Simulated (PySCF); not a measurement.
FK, charge +1, doublet, at the geometry of the source list (a state made from the parent by changing its charge; the spin is typed, not shown lowest); PySCF with M06/def2-SV(P).

This input is right and runs as meant.

Here is a job for PySCF.
```python
from pyscf import gto, scf, dft

mol = gto.Mole()
mol.atom = '''
    K    -0.53980000   -0.44520000   -0.72920000
    F     0.53980000    0.44520000    0.72920000
'''
mol.basis = 'def2-sv(p)'
mol.charge = 1
mol.spin = 1
mol.verbose = 3
mol.build()

mf = dft.UKS(mol)
mf.xc = 'm06'
mf.kernel()
mf.analyze()
```

It converges to -699.23809 Eh.

Edit:
```diff
 mol.basis = 'def2-sv(p)'
-mol.charge = 1
 mol.spin = 1
```

**Question.** Predict the outcome of the edited job.

**Answer.** The charge was left out. The run stops with an error: `RuntimeError: Electron number 28 and spin 1 are not consistent`.

Edit:
```diff
 mol.spin = 1
+mol.unit = 'Bohr'
 mol.build()
```

**Question.** Predict the outcome of the edited job.

**Answer.** unit='Bohr' was typed over coordinates in ångström. The run ends without an error, but with the wrong result: -697.96648 Eh against -699.23809 Eh for the correct input (797.9 kcal/mol). Signs: nuclear repulsion 84.60 Eh in place of 44.77 Eh.

Edit:
```diff
 mol.charge = 1
-mol.spin = 1
+mol.spin = 3
 mol.build()
```

**Question.** What does the program do after this edit?

**Answer.** The spin was typed as 3, another state of the same parity. The run ends without an error, but with the wrong result: -698.69804 Eh against -699.23809 Eh for the correct input (338.9 kcal/mol). Signs: electrons (alpha, beta) 15, 12 in place of 14, 13; <S^2> 3.75 in place of 0.75.

Edit:
```diff
 mf = dft.UKS(mol)
-mf.xc = 'm06'
+mf0 = mf
+mf = mf0.density_fit(auxbasis='def2-universal-jkfit')
+mf0.xc = 'm06'
 mf.kernel()
```

**Question.** What happens when this is run?

**Answer.** xc was set on the first object after density_fit() had made a second one. The run ends without an error, but with the wrong result: -696.90164 Eh against -699.23809 Eh for the correct input (2.34 Eh). Signs: functional in use LDA,VWN in place of m06.
